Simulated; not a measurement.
**Nudged elastic band run: AsH5OSi**

Input file:

```yaml
crystal:
  periodic: [false, false, false]
  atoms:
    - { symbol: O, position_ang: [-1.225113, 0.328428, -1.446762] }
    - { symbol: As, position_ang: [-0.510406, 1.234479, -0.040181] }
    - { symbol: Si, position_ang: [0.60723, -0.684137, 0.806272] }
    - { symbol: H, position_ang: [-2.126552, 0.649907, -1.564041] }
    - { symbol: H, position_ang: [0.756189, 1.721393, -0.751534] }
    - { symbol: H, position_ang: [1.623766, -0.249737, 1.815131] }
    - { symbol: H, position_ang: [1.274989, -1.43961, -0.294148] }
    - { symbol: H, position_ang: [-0.400095, -1.560714, 1.475264] }
basis:
  gaussian: { orbitals: def2-SVP }
hamiltonian:
  xc: pbe0
  dispersion: d4
neb:
  order_check: false
  images: 7
  f_tol: 0.05
  max_iterations: 60
  final_atoms:
    - { symbol: O, position_ang: [-0.49305872, 0.74373022, -1.7072744] }
    - { symbol: As, position_ang: [-1.11827119, 0.73148538, 0.00124027] }
    - { symbol: Si, position_ang: [0.54689491, -0.7887723, 0.75153974] }
    - { symbol: H, position_ang: [-1.26181386, 0.73012254, -2.28897068] }
    - { symbol: H, position_ang: [-0.32145483, 1.94001267, 0.50246719] }
    - { symbol: H, position_ang: [1.89517786, -0.39731047, 0.24558612] }
    - { symbol: H, position_ang: [0.20041362, -2.15107931, 0.24752346] }
    - { symbol: H, position_ang: [0.55212021, -0.80817972, 2.2478893] }
  initial_path:
    images:
      - { positions_ang: [[-1.225113, 0.328428, -1.446762], [-0.510406, 1.234479, -0.040181], [0.60723, -0.684137, 0.806272], [-2.126552, 0.649907, -1.564041], [0.756189, 1.721393, -0.751534], [1.623766, -0.249737, 1.815131], [1.274989, -1.43961, -0.294148], [-0.400095, -1.560714, 1.475264]] }
      - { positions_ang: [[-1.14629934, 0.34388926, -1.48913557], [-0.60157649, 1.17023647, -0.00613146], [0.59068141, -0.69726749, 0.80234869], [-2.00373195, 0.68328339, -1.69855819], [0.64020415, 1.77383757, -0.58160202], [1.69108098, -0.2405774, 1.61887317], [1.1170226, -1.53701584, -0.26577203], [-0.28737335, -1.49637696, 1.61997841]] }
      - { positions_ang: [[-1.06748567, 0.35935053, -1.53150914], [-0.69274697, 1.10599393, 0.02791809], [0.57413282, -0.71039798, 0.79842538], [-1.88091191, 0.71665978, -1.83307539], [0.52421929, 1.82628213, -0.41167004], [1.75839595, -0.2314178, 1.42261534], [0.95905619, -1.63442167, -0.23739606], [-0.1746517, -1.43203992, 1.76469283]] }
      - { positions_ang: [[-0.98867201, 0.37481179, -1.5738827], [-0.78391746, 1.0417514, 0.06196763], [0.55758423, -0.72352848, 0.79450206], [-1.75809186, 0.75003617, -1.96759258], [0.40823444, 1.8787267, -0.24173806], [1.82571093, -0.22225819, 1.22635751], [0.80108979, -1.73182751, -0.2090201], [-0.06193005, -1.36770288, 1.90940724]] }
      - { positions_ang: [[-0.90985834, 0.39027306, -1.61625627], [-0.87508795, 0.97750887, 0.09601718], [0.54103565, -0.73665897, 0.79057875], [-1.63527182, 0.78341256, -2.10210978], [0.29224958, 1.93117126, -0.07180608], [1.8930259, -0.21309859, 1.03009968], [0.64312338, -1.82923335, -0.18064413], [0.0507916, -1.30336584, 2.05412165]] }
      - { positions_ang: [[-0.80565844, 0.47863735, -1.6390108], [-0.93588376, 0.916003, 0.07232295], [0.54250046, -0.7496873, 0.780819], [-1.54190733, 0.77009006, -2.148825], [0.13882348, 1.93338161, 0.07176224], [1.89356389, -0.25915156, 0.83397129], [0.53244594, -1.90969484, -0.07360223], [0.17612375, -1.17956931, 2.10256356]] }
      - { positions_ang: [[-0.70145853, 0.56700164, -1.66176533], [-0.99667957, 0.85449712, 0.04862872], [0.54396528, -0.76271564, 0.77105924], [-1.44854284, 0.75676755, -2.19554023], [-0.01460262, 1.93559197, 0.21533055], [1.89410188, -0.30520453, 0.6378429], [0.4217685, -1.99015633, 0.03343967], [0.3014559, -1.05577278, 2.15100548]] }
      - { positions_ang: [[-0.59725862, 0.65536593, -1.68451987], [-1.05747538, 0.79299125, 0.0249345], [0.54543009, -0.77574397, 0.76129949], [-1.35517835, 0.74344504, -2.24225546], [-0.16802873, 1.93780232, 0.35889887], [1.89463987, -0.3512575, 0.44171451], [0.31109106, -2.07061782, 0.14048156], [0.42678806, -0.93197625, 2.19944739]] }
      - { positions_ang: [[-0.49305872, 0.74373022, -1.7072744], [-1.11827119, 0.73148538, 0.00124027], [0.54689491, -0.7887723, 0.75153974], [-1.26181386, 0.73012254, -2.28897068], [-0.32145483, 1.94001267, 0.50246719], [1.89517786, -0.39731047, 0.24558612], [0.20041362, -2.15107931, 0.24752346], [0.55212021, -0.80817972, 2.2478893]] }
```

Command:

```bash
$ dft run input.yaml --threads 1 --pin off --max-ram 2048MiB --backend cpu --events-out ev --progress --plain --runs-dir out
```

Output, in part (warnings, iteration lines, the closing report on the highest movable image, with atoms numbered from 0):

```
NEB end point (image 0): max|allowed force component| = 6.321e-3 eV/Å (the criterion of neb.relax_end_points is 1.000e-2)
NEB end point (image 8): max|allowed force component| = 7.196e-3 eV/Å (the criterion of neb.relax_end_points is 1.000e-2)
NEB iter   1: max|band force component| = 1.499e0 eV/Å  barrier→ = 0.2803 eV  barrier← = 0.2804 eV  Δτ_max = 0.1195 Å  (229 SCF iters)
NEB iter   2: max|band force component| = 6.660e-1 eV/Å  barrier→ = 0.1124 eV  barrier← = 0.1125 eV  Δτ_max = 0.2000 Å  (180 SCF iters)
NEB iter   3: max|band force component| = 6.013e-1 eV/Å  barrier→ = 0.1184 eV  barrier← = 0.1186 eV  Δτ_max = 0.1008 Å  (191 SCF iters)
NEB iter   4: max|band force component| = 1.962e-1 eV/Å  barrier→ = 0.0805 eV  barrier← = 0.0806 eV  CI = image 4  Δτ_max = 0.0227 Å  (172 SCF iters)
NEB iter   5: max|band force component| = 8.616e-2 eV/Å  barrier→ = 0.0794 eV  barrier← = 0.0795 eV  CI = image 4  Δτ_max = 0.0416 Å  (170 SCF iters)
NEB iter   6: max|band force component| = 1.907e-2 eV/Å  barrier→ = 0.0787 eV  barrier← = 0.0789 eV  CI = image 4  Δτ_max = 0.0000 Å  (356 SCF iters)
Total energy: -70822.67253918 eV, -2602.6852104833 hartree
Atom 0 at    -0.850938     0.482494    -1.694490 Å, force    -0.003398     0.008826     0.013153 eV/Å
Atom 1 at    -0.850809     1.021438     0.040744 Å, force    -0.006198     0.007676     0.000204 eV/Å
Atom 2 at     0.572395    -0.741914     0.817595 Å, force     0.007779    -0.016092    -0.006119 eV/Å
Atom 3 at    -1.747731     0.615679    -2.022556 Å, force     0.003521    -0.005260    -0.006592 eV/Å
Atom 4 at     0.316450     2.005735    -0.072450 Å, force     0.000556    -0.003476    -0.002427 eV/Å
Atom 5 at     1.957391    -0.268333     1.121896 Å, force    -0.004833     0.000438    -0.000064 eV/Å
Atom 6 at     0.606707    -1.779426    -0.254927 Å, force     0.002143     0.001274     0.006338 eV/Å
Atom 7 at    -0.003455    -1.335663     2.064189 Å, force     0.000430     0.006614    -0.004494 eV/Å
Dipole moment:    -0.178814     0.077480     0.085922 e Å
```

The forces met the threshold. A vibrational analysis at the climbing image gives one clearly imaginary mode, 130i cm⁻¹: a first-order saddle point.

Final band (atoms are numbered from 1 in the order of the input):

```json
{"image": "0", "path coordinate (Å)": "0.00", "energy (eV)": "0.000", "dihedral O1–As2–Si3–H6 (°)": "165"}
{"image": "1", "path coordinate (Å)": "0.46", "energy (eV)": "0.012", "dihedral O1–As2–Si3–H6 (°)": "152"}
{"image": "2", "path coordinate (Å)": "0.91", "energy (eV)": "0.039", "dihedral O1–As2–Si3–H6 (°)": "137"}
{"image": "3", "path coordinate (Å)": "1.37", "energy (eV)": "0.067", "dihedral O1–As2–Si3–H6 (°)": "122"}
{"image": "4", "path coordinate (Å)": "1.82", "energy (eV)": "0.079", "dihedral O1–As2–Si3–H6 (°)": "106"}
{"image": "5", "path coordinate (Å)": "2.29", "energy (eV)": "0.066", "dihedral O1–As2–Si3–H6 (°)": "90"}
{"image": "6", "path coordinate (Å)": "2.76", "energy (eV)": "0.038", "dihedral O1–As2–Si3–H6 (°)": "75"}
{"image": "7", "path coordinate (Å)": "3.23", "energy (eV)": "0.011", "dihedral O1–As2–Si3–H6 (°)": "60"}
{"image": "8", "path coordinate (Å)": "3.70", "energy (eV)": "0.000", "dihedral O1–As2–Si3–H6 (°)": "46"}
```

The run took 62 s on 1 thread of AMD EPYC 9R45 96-Core Processor (Zen 5), on a shared host, peak memory 0.23 GiB.
